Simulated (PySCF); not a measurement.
Several orderings of computed values.

Each SMILES stands for a single optimised conformer of the isolated species, non-relativistic unless stated. Electronic properties by PySCF.

The conformers computed, where there is a choice (atom-mapped SMILES and torsion angles):
- `[CH3:1][CH2:2][c:3]1[cH:4][n:5][n:6]([SiH:7]([CH3:8])[CH3:9])[n:10]1`: C1–C2–C3–C4 78°, N5–N6–Si7–C8 94°
- `[CH3:1][CH:2]([CH3:3])[SiH2:4]/[CH:5]=[CH:6]\[SiH2:7][PH2:8]`: C1–C2–Si4–C5 57°, C2–Si4–C5–C6 99°, C5–C6–Si7–P8 79°, H–P8–Si7–C6 -49°, H–P8–Si7–C6 44°
- `[CH3:1][c:2]1[n:3][n:4]([SiH:5]([CH3:6])[CH3:7])[n:8][c:9]1[CH3:10]`: N3–N4–Si5–C6 60°
- `[CH3:1][C:2]([CH3:3])([CH3:4])[n:5]1[n:6][cH:7][c:8]([SiH3:9])[n:10]1`: C1–C2–N5–N6 -72°
- `[CH3:1][CH2:2][C@H:3]1[CH2:4][P@@:5](=[S:6])([CH2:7][SiH3:8])[CH2:9]1`: C1–C2–C3–C4 70°, C4–P5–C7–Si8 159°
- `[CH3:1][c:2]1[n:3][cH:4][n:5][n:6]1[Si:7]([CH3:8])([CH3:9])[CH3:10]`: N5–N6–Si7–C8 10°
- `[CH3:1][CH2:2][C@H:3]([CH3:4])[n:5]1[n:6][cH:7][cH:8][c:9]1[Cl:10]`: C1–C2–C3–C4 -175°, C2–C3–N5–N6 60°
- `[CH2:1]=[C:2]([CH3:3])[O:4][SiH-:5][CH2:6][C:7]([F:8])([F:9])[F:10]`: C1–C2–O4–Si5 8°, C2–O4–Si5–C6 -175°, O4–Si5–C6–C7 178°, Si5–C6–C7–F8 180°
- `[CH3:1][SiH2:2][C:3](=[O:4])[C@@H:5]([SiH3:6])[CH2:7][SiH3:8]`: C1–Si2–C3–O4 -36°, Si2–C3–C5–Si6 81°, C3–C5–C7–Si8 -32°
- `[CH3:1][S:2](=[O:3])(=[O:4])[CH2:5][O:6][SiH:7]1[CH2:8][CH2:9][CH2:10]1`: C1–S2–C5–O6 67°, S2–C5–O6–Si7 44°, C5–O6–Si7–C8 -105°
- `[CH3:1][CH2:2][CH2:3][n:4]1[n:5][n:6][c:7]([CH3:8])[c:9]1[SiH3:10]`: C1–C2–C3–N4 180°, C2–C3–N4–N5 106°

The conformers of `CP1CC[SiH]([SiH3])CC1` aren't listed.

Question: Rank by HOMO energy, lowest first (PBE0/pcSseg-1 at GFN2-xTB geometries).
A. `CP1CC[SiH]([SiH3])CC1`
B. `CC(C)(C)n1ncc([SiH3])n1`
C. `CC(C)[SiH2]/C=C\[SiH2]P`
D. `c1c(CC)nn([SiH](C)C)n1`
E. `Cc1nn([SiH](C)C)nc1C`
F. `CC[C@H]1C[P@@](=S)(C[SiH3])C1`

Answer: B (-7.48 eV), D (-7.31 eV), C (-7.12 eV), E (-7.00 eV), A (-6.58 eV), F (-6.42 eV).

Question: Rank by smallest rotational constant, highest first (GFN2-xTB).
A. `Cc1ncnn1[Si](C)(C)C`
B. `CC1=NN([SiH](C)C)N=C1C`
C. `CC(C)[SiH2]/C=C\[SiH2]P`
D. `CC[C@H](C)n1nccc1Cl`
E. `C=C(C)O[SiH-]CC(F)(F)F`

Answer: D (0.814 GHz), A (0.754 GHz), B (0.610 GHz), C (0.498 GHz), E (0.425 GHz).

Question: Rank by dipole moment, lowest first (PBE0/pcSseg-1 at GFN2-xTB geometries).
A. `CC[C@H]1C[P@@](=S)(C[SiH3])C1`
B. `C[SiH](C)n1nc(cn1)CC`
C. `CC(C)(C)n1ncc([SiH3])n1`
D. `CS(=O)(=O)CO[SiH]1CCC1`
E. `n1n(c(c(C)n1)[SiH3])CCC`
F. `CC(C)[SiH2]/C=C\[SiH2]P`
G. `C[SiH2]C(=O)[C@@H]([SiH3])C[SiH3]`

Answer: B (0.87 D), C (1.06 D), F (1.87 D), D (3.25 D), G (3.68 D), E (4.12 D), A (4.66 D).

Q: By how much do the two ends of that ranking differ?

A: By 3.79 D, between `CC[C@H]1C[P@@](=S)(C[SiH3])C1` and `CCc1cnn([SiH](C)C)n1`.

Question: Rank by HOMO–LUMO gap, lowest first (PBE0/pcSseg-1 at GFN2-xTB geometries).
A. `C[SiH2]C(=O)[C@@H]([SiH3])C[SiH3]`
B. `Cc1nn([SiH](C)C)nc1C`
C. `C1C[SiH](C1)OCS(=O)(C)=O`
D. `CP1CC[SiH]([SiH3])CC1`
E. `CC(C)[SiH2]/C=C\[SiH2]P`
F. `Cc1ncnn1[Si](C)(C)C`
G. `CC[C@H]1C[P@@](=S)(C[SiH3])C1`
H. `CCC1=NN([SiH](C)C)N=C1`

Answer: A (5.46 eV), E (5.96 eV), D (6.76 eV), G (6.89 eV), B (7.20 eV), H (7.31 eV), F (7.52 eV), C (7.85 eV).

Q: Give the two extremes of that set in kcal/mol.

A: `C[SiH2]C(=O)[C@@H]([SiH3])C[SiH3]`: 126 kcal/mol; `CS(=O)(=O)CO[SiH]1CCC1`: 181 kcal/mol.

Time and hardware: 12 timed runs behind this (PBE0/pcSseg-1 NMR shielding; inputs of 18 to 24 atoms) needed 35 s to 4.2 min of wall time each (median 91 s), on one thread of various AMD EPYC, Arm Neoverse and Intel Xeon processors (where recorded). Some hosts were shared with other jobs.
